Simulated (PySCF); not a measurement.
Adding and removing an electron: AtC

PBE0; basis At def2-SVPD with ECP60, C def2-SVPD; scalar-relativistic core potentials; PySCF 2.14. Neutral (UKS): doublet (π ↑), Re = 2.146 Å, ωe = 594 cm⁻¹, De = 2.69 eV, HOMO -6.42 eV, LUMO -3.72 eV.

AtC⁺ (UKS): singlet (closed shell), Re = 2.008 Å, ωe = 778 cm⁻¹. The energies at the minima are -300.33235 hartree for AtC and -300.01825 for AtC⁺.

Problem. Work out the adiabatic ionisation energy, without and with harmonic zero-point energies (1 hartree = 27.2114 eV, 1 eV = 8065.5 cm⁻¹), and the change of the bond length.

Solution. At PBE0: 0.31410 hartree = 8.547 eV between the minima; the zero-point term (778.0 − 594.0)/2 cm⁻¹ = +0.011 eV makes it 8.559 eV. Re changes by -13.8 pm against the neutral. The electron leaves a π orbital, and the shorter bond of the ion fits an antibonding orbital, or a change in how ionic the bond is.

AtC⁻ (UKS): triplet (π ↑↑), Re = 2.382 Å, ωe = 364 cm⁻¹. The energies at the minima are -300.33235 hartree for AtC and -300.40380 for AtC⁻.

Problem. Work out the adiabatic electron affinity, without and with harmonic zero-point energies (1 hartree = 27.2114 eV, 1 eV = 8065.5 cm⁻¹), and the change of the bond length.

Solution. At PBE0: 0.07145 hartree = 1.944 eV between the minima; the zero-point term (594.0 − 364.0)/2 cm⁻¹ = +0.014 eV makes it 1.959 eV. Re changes by +23.6 pm against the neutral. The electron enters a π orbital, and the longer bond of the ion fits an antibonding orbital, or a change in how ionic the bond is.

Spin–orbit coupling is left out, which matters for elements this heavy, above all for dissociation energies. States were picked by a PBE0 search and need not be the measured ground states.
